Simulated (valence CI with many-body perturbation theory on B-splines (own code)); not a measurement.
Results of a calculation; reference values are marked as such.
**Bk LVII: what the settings do**

Method: relativistic CI+MBPT: five valence electrons over a frozen Dirac-Fock core [Kr], a basis of 6 s, 6 p, 5 d, 5 f, 1 g functions for each j, with the one-electron correlation potential Σ1 (screened to all orders), the two-electron term Σ2, the three-electron term Σ3, Breit, model QED; selected single and double excitations, second order for the rest, scaled by the run's own slope (own B-spline code, finite nucleus).

The last digits are not significant, and no measured levels were compared; by estimate large intervals hold to a few tenths of a per cent, small ones and those within an open d or f shell to about a per cent. Only levels of the ground parity were solved; by the run's estimate the other parity begins above the list, which can be wrong where configurations are misplaced.

The reference run has the lowest level (4d3/2^4 4d5/2) J=5/2 and an ionisation energy of 3471.41 eV. Its largest variational space holds 10000 state functions.

Levels are named by their leading jj configuration (3d3/2^4 stands for four electrons in 3d with j = 3/2), which in mixed levels can hold well under half, so a name can repeat and another be missing. Letters in brackets count levels of one name in rising energy.

Changed runs:
A. highest l with Σ1, explicit Σ2 and valence Breit (higher l get mean screening factors) 3 → 1
B. scale of Σ1 1 → 0; scale of Σ2 1 → 0; three-electron term on → off; logarithmic knot step 0.27 → 0.33
C. hole-hole ladder in Σ2 on → off
D. closed core [Kr] → [Kr] 4d1 (bad on purpose)

Excitation energies of the reference run in cm⁻¹, and shifts in cm⁻¹:

```tsv
Level	Reference	A	B	C
(4d3/2^3 4d5/2^2) J=5/2 [a]	545216	-2582	-5435	-2838
(4d3/2^3 4d5/2^2) J=7/2 [a]	597409	-1474	-1916	-2677
(4d3/2^3 4d5/2^2) J=3/2 [a]	605794	-4528	-3245	-276
(4d3/2^3 4d5/2^2) J=11/2	608219	+3344	+118	-5152
(4d3/2^3 4d5/2^2) J=9/2	631534	-270	+321	-3350
(4d3/2^3 4d5/2^2) J=5/2 [b]	649387	-2976	-468	-593
(4d3/2^3 4d5/2^2) J=7/2 [b]	667370	-2736	+1671	-1393
(4d3/2^3 4d5/2^2) J=1/2	670452	-5562	-600	+800
(4d3/2^3 4d5/2^2) J=3/2 [b]	753971	-9517	-588	+5500
(4d3/2^2 4d5/2^3) J=5/2 [a]	1136080	-5896	-8977	-3539
(4d3/2^2 4d5/2^3) J=7/2 [a]	1179070	-4392	-5599	-4235
(4d3/2^2 4d5/2^3) J=11/2	1185180	+491	-3779	-6975
Ionisation energy (eV)	3471.41	+4.47	-6.73	-0.37
```

Run D: It gave no result: the perturbation theory needs a core of closed shells. The program said: "the core must hold closed shells only".

Cost: 4 of the runs behind this took 36 to 56 s of wall time each, on one thread of Arm Neoverse V1. The hosts were shared, so the times are rough.
